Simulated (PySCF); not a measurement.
**Lr⁸³⁺ (lawrencium, charge +83) across methods**

[Ar] 3d2, high-spin 3F determinant. Computed with PySCF 2.14 in an even-tempered Gaussian basis (16 s from 32 bohr⁻², ratio 2.5; 13 p from 41 bohr⁻², ratio 2.5; 7 d from 41 bohr⁻², ratio 2.5; 4 f from 140 bohr⁻², ratio 2.7; 3 g from 210 bohr⁻², ratio 2.7), with the spin-free X2C one-electron Hamiltonian (Gaussian nucleus).

| method | E (hartree) | mean ε 3p α (eV) | mean ε 3p β (eV) | mean ε 3d α (eV) | Σ⟨r²⟩ (bohr²) | ⟨S²⟩ |
| --- | --- | --- | --- | --- | --- | --- |
| r2SCAN | -28790.47 | -12763.2 | -12741.4 | -11623.2 | 0.1859 | 2.000 |
| M06-2X | -28792.40 | -12808.4 | -12779.9 | -11664.0 | 0.1859 | 2.000 |
| PBE | -28792.04 | -12750.8 | -12732.2 | -11612.7 | 0.1859 | 2.000 |
| LDA | -28769.84 | -12747.2 | -12728.2 | -11607.8 | 0.1860 | 2.000 |
| PBE0 | -28790.48 | -12779.9 | -12755.9 | -11639.8 | 0.1859 | 2.000 |
| revPBE | -28793.54 | -12751.0 | -12732.4 | -11612.9 | 0.1859 | 2.000 |

(1) Estimate the same row for UHF.

Spin-orbit coupling is strong in this species (close to jj coupling), so the high-spin LS determinant is a model state, not a physical level.

Results:

(1) E (hartree) = -28784.82326; mean ε 3p α (eV) = -12865.1; mean ε 3p β (eV) = -12824.7; mean ε 3d α (eV) = -11719.6; Σ⟨r²⟩ (bohr²) = 0.1859; ⟨S²⟩ = 2.000.
